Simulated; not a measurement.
C2H5BOS can be A, `B1COCS1`, or B, `C=CSBO`.

Gas-phase electronic energies from the program, PBE0-D4/def2-TZVP geometries. CCSD(T)/CBS adds triple-zeta CCSD(T) − MP2 to the extrapolated MP2 energy (def2 sets, frozen cores). Functionals use def2-TZVPP. B3LYP here is the variant with VWN-RPA as its local correlation; programs differ in this. Each species was taken in one conformer, which may not be the lowest.

(1) Which isomer does CCSD(T)/CBS put lower? Give the gap. (Best estimate.)

(2) Give E(B) − E(A) in kJ/mol with CCSD/def2-TZVPP, CCSD(T)/def2-TZVPP, B3LYP-D4, HF/def2-TZVPP, B2PLYP, PBE-D4, MP2/def2-TZVPP. (An estimate is asked.)

Largest T1 diagnostic: 0.015.

Results:

(1) Computed: B, by 110.9 kJ/mol.

(2) The program gave: CCSD/def2-TZVPP -108.9, CCSD(T)/def2-TZVPP -108.5, B3LYP-D4 -115.0, HF/def2-TZVPP -119.5, B2PLYP -114.6, PBE-D4 -97.5, MP2/def2-TZVPP -110.0. None reverses the order clearly.

From PBE to PBE0 (25 % exact exchange), in def2-TZVPP and without D4, E(B) − E(A) moves by +5.4 kJ/mol. In def2-TZVPP, CCSD(T) changes the Hartree–Fock value by +11.0 kJ/mol (the triples alone add +0.4 kJ/mol) and MP2 changes it by +9.5 kJ/mol.

Wall-clock times of runs on species here (10 atoms): PBE-D4/def2-TZVPP single point (2 runs), 2.4 to 2.5 s each; CCSD(T)/def2-TZVPP single point (2 runs), 83 s to 1.9 min each. They ran on 4 threads of Arm Neoverse V1 or Arm Neoverse V2. The hosts were shared, and the program was a development build.
